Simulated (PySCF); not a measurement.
H$_{4}$Al$_{2}$Cl$_{4}$N$_{2}$, singlet, at a GFN2-xTB geometry (such geometries of metal compounds can be far from the true shape); DF-R2SCAN/3-21G (PySCF).

Input for PySCF:
```python
from pyscf import gto, scf, dft

mol = gto.Mole()
mol.atom = '''
    Al    1.403608   -0.050997   -0.003511
    Al   -1.403457    0.051113    0.020575
    N     0.050925    1.390021    0.042111
    H     0.067377    2.029498   -0.751440
    H     0.079508    1.979804    0.872981
    Cl    2.369817   -0.073365    1.780200
    Cl    2.225934   -0.094072   -1.856412
    N    -0.050006   -1.389312    0.061930
    H    -0.080389   -2.039535   -0.722424
    H    -0.063846   -1.967721    0.901130
    Cl   -2.338028    0.097887    1.820595
    Cl   -2.258372    0.069049   -1.817935
'''
mol.basis = '3-21g'
mol.charge = 0
mol.spin = 0
mol.verbose = 4
mol.build()

mf = dft.RKS(mol)
mf.xc = 'r2scan'
mf.DIIS = scf.EDIIS
mf = mf.density_fit(auxbasis='def2-universal-jkfit')
mf.kernel()
```

What the program printed (banner, timings and long lists left out):

```
PySCF version 2.14.0

[INPUT] verbose = 4
[INPUT] num. atoms = 12
[INPUT] num. electrons = 112
[INPUT] charge = 0
[INPUT] spin (= nelec alpha-beta = 2S) = 0
[INPUT] symmetry False subgroup None
[INPUT] Mole.unit = angstrom
[INPUT] Symbol           X                Y                Z      unit          X                Y                Z       unit  Magmom
[...]
nuclear repulsion = 922.031855030093
number of shells = 60
number of NR pGTOs = 204
number of NR cGTOs = 104
basis = 3-21g
ecp = {}

******** <class 'pyscf.df.df_jk.DFRKS'> ********
method = DFRKS
initial guess = minao
damping factor = 0
level_shift factor = 0
DIIS = <class 'pyscf.scf.diis.EDIIS'>
diis_start_cycle = 1
diis_space = 8
diis_damp = 0
SCF conv_tol = 1e-09
SCF conv_tol_grad = None
SCF max_cycles = 50
direct_scf = False
XC library pyscf.dft.libxc version 7.1.2
    S. Lehtola, C. Steigemann, M. J. T. Oliveira, and M. A. L. Marques,  SoftwareX 7, 1–5 (2018)
XC functionals = r2scan
    J. W. Furness, A. D. Kaplan, J. Ning, J. P. Perdew, and J. Sun,  J. Phys. Chem. Lett. 11, 8208–8215 (2020)
    J. W. Furness, A. D. Kaplan, J. Ning, J. P. Perdew, and J. Sun,  J. Phys. Chem. Lett. 11, 9248–9248 (2020)
    J. W. Furness, A. D. Kaplan, J. Ning, J. P. Perdew, and J. Sun,  J. Phys. Chem. Lett. 11, 8208–8215 (2020)
    J. W. Furness, A. D. Kaplan, J. Ning, J. P. Perdew, and J. Sun,  J. Phys. Chem. Lett. 11, 9248–9248 (2020)
radial grids:
    Treutler-Ahlrichs [JCP 102, 346 (1995); DOI:10.1063/1.469408] (M4) radial grids

becke partition: Becke, JCP 88, 2547 (1988); DOI:10.1063/1.454033
pruning grids: <function nwchem_prune>
grids dens level: 3
symmetrized grids: False
atomic radii adjust function: <function treutler_atomic_radii_adjust>
small_rho_cutoff = 0
Set gradient conv threshold to 3.16228e-05
Initial guess from minao.
tot grids = 180920
init E= -2424.73947342239
[...]
cycle= 1 E= -2425.43761209035  delta_E= -0.698  |g|= 0.595  |ddm|=  3.3
[...]
cycle= 2 E= -2425.40843228905  delta_E= 0.0292  |g|= 0.71  |ddm|= 1.75
[...]
cycle= 3 E= -2425.53520945397  delta_E= -0.127  |g|= 0.075  |ddm|= 0.988
[...]
cycle= 4 E= -2425.53520945404  delta_E= -6.91e-11  |g|= 0.075  |ddm|= 3.18e-09
[...]
cycle= 5 E= -2425.53520945445  delta_E= -4.12e-10  |g|= 0.075  |ddm|= 1.95e-08
[...]
cycle= 6 E= -2425.53520946661  delta_E= -1.22e-08  |g|= 0.075  |ddm|= 5.83e-07
[...]
cycle= 7 E= -2425.53520945428  delta_E= 1.23e-08  |g|= 0.075  |ddm|= 5.9e-07
[...]
cycle= 8 E= -2425.53520945397  delta_E= 3.13e-10  |g|= 0.075  |ddm|= 1.51e-08
[...]
cycle= 9 E= -2425.53520945345  delta_E= 5.2e-10  |g|= 0.075  |ddm|= 2.46e-08
[...]
cycle= 10 E= -2425.52551790124  delta_E= 0.00969  |g|= 0.205  |ddm|= 0.226
[...]
cycle= 11 E= -2425.53261703387  delta_E= -0.0071  |g|= 0.134  |ddm|= 0.388
[...]
cycle= 12 E= -2425.53480629037  delta_E= -0.00219  |g|= 0.075  |ddm|= 0.226
[...]
cycle= 13 E= -2425.53578867123  delta_E= -0.000982  |g|= 0.0461  |ddm|= 0.0455
[...]
cycle= 14 E= -2425.53578867209  delta_E= -8.54e-10  |g|= 0.0461  |ddm|= 5.56e-08
[...]
cycle= 15 E= -2425.53578867325  delta_E= -1.16e-09  |g|= 0.0461  |ddm|= 7.91e-08
[...]
cycle= 16 E= -2425.53578867215  delta_E= 1.1e-09  |g|= 0.0461  |ddm|= 6.89e-08
[...]
cycle= 17 E= -2425.53578867219  delta_E= -4.18e-11  |g|= 0.0461  |ddm|= 3.48e-09
[...]
cycle= 18 E= -2425.53578867218  delta_E= 1.18e-11  |g|= 0.0461  |ddm|= 1.2e-09
[...]
cycle= 19 E= -2425.53522774724  delta_E= 0.000561  |g|= 0.0683  |ddm|= 0.138
[...]
cycle= 20 E= -2425.53540103689  delta_E= -0.000173  |g|= 0.0691  |ddm|= 0.143
[...]
cycle= 21 E= -2425.53640770348  delta_E= -0.00101  |g|= 0.00947  |ddm|= 0.101
[...]
cycle= 22 E= -2425.5364077033  delta_E= 1.77e-10  |g|= 0.00947  |ddm|= 5.57e-08
[...]
cycle= 23 E= -2425.53640770293  delta_E= 3.7e-10  |g|= 0.00947  |ddm|= 1.35e-07
[...]
cycle= 24 E= -2425.53640770289  delta_E= 4.64e-11  |g|= 0.00947  |ddm|= 2.32e-07
[...]
cycle= 25 E= -2425.53640770301  delta_E= -1.24e-10  |g|= 0.00947  |ddm|= 3.18e-07
[...]
cycle= 26 E= -2425.53640770344  delta_E= -4.29e-10  |g|= 0.00947  |ddm|= 1.36e-07
[...]
cycle= 27 E= -2425.53607482454  delta_E= 0.000333  |g|= 0.0356  |ddm|= 0.0392
[...]
cycle= 28 E= -2425.53625732488  delta_E= -0.000183  |g|= 0.0283  |ddm|= 0.0564
[...]
cycle= 29 E= -2425.53624104142  delta_E= 1.63e-05  |g|= 0.0292  |ddm|= 0.0665
[...]
cycle= 30 E= -2425.53642136156  delta_E= -0.00018  |g|= 0.00582  |ddm|= 0.037
[...]
cycle= 31 E= -2425.5364213001  delta_E= 6.15e-08  |g|= 0.00584  |ddm|= 2.92e-05
[...]
cycle= 32 E= -2425.53642136155  delta_E= -6.14e-08  |g|= 0.00582  |ddm|= 2.93e-05
[...]
cycle= 33 E= -2425.53642136147  delta_E= 7.91e-11  |g|= 0.00582  |ddm|= 8.42e-08
[...]
cycle= 34 E= -2425.53642136177  delta_E= -3.02e-10  |g|= 0.00582  |ddm|= 2.78e-07
[...]
cycle= 35 E= -2425.53642136156  delta_E= 2.17e-10  |g|= 0.00582  |ddm|= 1.45e-07
[...]
cycle= 36 E= -2425.53638816113  delta_E= 3.32e-05  |g|= 0.0119  |ddm|= 0.0258
[...]
cycle= 37 E= -2425.53638534581  delta_E= 2.82e-06  |g|= 0.0148  |ddm|= 0.0226
[...]
cycle= 38 E= -2425.53642421659  delta_E= -3.89e-05  |g|= 0.0057  |ddm|= 0.0246
[...]
cycle= 39 E= -2425.53642709098  delta_E= -2.87e-06  |g|= 0.00448  |ddm|= 0.00172
[...]
cycle= 40 E= -2425.53642709271  delta_E= -1.73e-09  |g|= 0.00448  |ddm|= 1.72e-06
[...]
cycle= 41 E= -2425.53642709297  delta_E= -2.59e-10  |g|= 0.00448  |ddm|= 3.06e-07
[...]
cycle= 42 E= -2425.53642709368  delta_E= -7.13e-10  |g|= 0.00448  |ddm|= 5.11e-07
[...]
cycle= 43 E= -2425.53642709372  delta_E= -4.18e-11  |g|= 0.00448  |ddm|= 8.56e-07
[...]
cycle= 44 E= -2425.53642709331  delta_E= 4.14e-10  |g|= 0.00448  |ddm|= 4.97e-07
[...]
cycle= 45 E= -2425.53642717159  delta_E= -7.83e-08  |g|= 0.00444  |ddm|= 0.00521
[...]
cycle= 46 E= -2425.53642269189  delta_E= 4.48e-06  |g|= 0.00651  |ddm|= 0.0127
[...]
cycle= 47 E= -2425.536431393  delta_E= -8.7e-06  |g|= 0.00102  |ddm|= 0.00921
[...]
cycle= 48 E= -2425.53643139083  delta_E= 2.16e-09  |g|= 0.00102  |ddm|= 1.26e-05
[...]
cycle= 49 E= -2425.53643139318  delta_E= -2.35e-09  |g|= 0.00102  |ddm|= 1.61e-05
[...]
cycle= 50 E= -2425.53643139747  delta_E= -4.29e-09  |g|= 0.00101  |ddm|= 3.22e-05
SCF not converged.
SCF energy = -2425.53643139747
```

Convergence was not reached.
